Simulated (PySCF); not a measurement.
ethynylcyclopropane (C5H6), SMILES C#CC1CC1. Heavy atoms are numbered as in [CH:1]#[C:2][CH:3]1[CH2:4][CH2:5]1. Hydrogens are named by the atom that carries them.

The structure is a stationary point at B3LYP-D3(BJ)/def2-SVP.

Level of theory: M06-2X/def2-TZVP (PySCF).

Atomic charges (e), one atom of each kind:

| atom | Löwdin | Mulliken | meta-Löwdin | IAO |
|---|---|---|---|---|
| C1 (CH) | -0.11 | -0.13 | -0.23 | -0.26 |
| C2 | -0.11 | -0.09 | -0.03 | -0.02 |
| C3 (CH) | -0.22 | -0.22 | -0.11 | -0.15 |
| C4 (CH2) | -0.20 | -0.24 | -0.22 | -0.28 |
| H on C1 | 0.13 | 0.20 | 0.17 | 0.20 |
| H on C3 | 0.16 | 0.14 | 0.14 | 0.17 |
| H on C4 | 0.14 | 0.15 | 0.13 | 0.16 |

Computed Mayer and Wiberg (Löwdin basis) orders of the bonds:
```csv
bond,Mayer,Wiberg
C1–C2,2.96,2.94
C2–C3,1.16,1.28
C3–C4,0.89,1.18
C3–C5,0.89,1.18
C4–C5,0.92,1.29
```
